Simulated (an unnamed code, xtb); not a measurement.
**Relative energy of two isomers of C3H7B**

We compare a, `C=CBC`, a singlet, with b, `B/C=C\C`, a singlet. Both are isolated molecules in the gas phase, relaxed with B3LYP/def2-SVP; the shapes shown needn't be the lowest conformers.

a (Å):

```xyz
11

C     0.3875   -0.2229    4.1152
C     0.0522   -0.7350    2.9144
C     0.3807   -0.8032    0.1737
B     0.7231   -0.2526    1.6011
H     1.1519    0.5582    4.1991
H    -0.0743   -0.5506    5.0544
H    -0.7213   -1.5160    2.8957
H     1.5692    0.6136    1.6996
H     0.0525    0.0320   -0.4742
H    -0.3858   -1.5932    0.1398
H     1.3003   -1.1829   -0.3107
```

b (Å):

```yaml
atoms:
  - { symbol: C, position_ang: [0.8753, -0.2412, -1.8764] }
  - { symbol: C, position_ang: [1.4663, -0.5084, -0.6823] }
  - { symbol: C, position_ang: [1.5065, 0.3488, 0.5412] }
  - { symbol: B, position_ang: [0.0985, 1.0354, -2.2380] }
  - { symbol: H, position_ang: [-0.0510, 1.9376, -1.4488] }
  - { symbol: H, position_ang: [-0.3852, 1.1615, -3.3383] }
  - { symbol: H, position_ang: [0.9788, -1.0287, -2.6343] }
  - { symbol: H, position_ang: [1.9901, -1.4700, -0.5703] }
  - { symbol: H, position_ang: [0.9802, 1.3031, 0.4140] }
  - { symbol: H, position_ang: [1.0636, -0.1916, 1.3969] }
  - { symbol: H, position_ang: [2.5541, 0.5542, 0.8253] }
```

Task: Estimate which is lower in electronic energy at CCSD(T)/def2-SVP + ΔMP2/def2-TZVPP, and by roughly how much.

Result: The CCSD(T)/def2-SVP + ΔMP2/def2-TZVPP calculation puts structure a lower, by 0.408 eV.

How the difference moves with the method:

| level | geometry | E(b) − E(a) (eV) | departure from the last row (eV) | job, with rough time for the two |
| --- | --- | --- | --- | --- |
| GFN2-xTB | GFN2-xTB | −0.204 | −0.613 | optimisation |
| HF/STO-3G | GFN2-xTB | +0.363 | −0.045 | single point, 0.37 s |
| r2SCAN-D4/def2-SVP | GFN2-xTB | +0.459 | +0.050 | single point, 2.6 s |
| B3LYP/def2-SVP | B3LYP/def2-SVP | +0.385 | −0.024 | optimisation, 92 s |
| HF/def2-SVP | B3LYP/def2-SVP | +0.396 | −0.012 | part of the CCSD(T) run |
| MP2/def2-SVP | B3LYP/def2-SVP | +0.386 | −0.022 | part of the CCSD(T) run |
| CCSD(T)/def2-SVP | B3LYP/def2-SVP | +0.389 | −0.019 | single point |
| CCSD(T)/def2-SVP + ΔMP2/def2-TZVPP | B3LYP/def2-SVP | +0.408 |  | single point, 27 s |

As drawn, b has 1 C–C, 1 B–H in place of 1 C–B, 1 C–H.

GFN2-xTB puts the two in the other order. The largest departure from CCSD(T)/def2-SVP + ΔMP2/def2-TZVPP is that of GFN2-xTB, 0.613 eV. The last row adds to CCSD(T) the change of the MP2 difference between the two basis sets, here +0.019 eV.

With harmonic frequencies from B3LYP/def2-SVP (ideal gas, rigid rotor, one conformer each, 298.15 K, 1 atm): on the last row, ΔE + ΔZPE = +0.411 eV. A mode under 50 cm⁻¹ makes harmonic enthalpies and free energies unreliable, so none is given.

The correlated steps freeze 4 core orbitals. Programs: unnamed code, xtb 6.7.1; the last row on 2 threads of Intel(R) Xeon(R) Processor @ 2.70GHz on a shared host.

Wall-clock times with 11 atoms in the input: unnamed code (12 runs), 0.14 s to 1.9 min each. They ran on 2 threads of Intel Xeon at 2.7 GHz. Each time covers all that its run computed. The machines were shared, so the times are rough. The unnamed code was a development build.
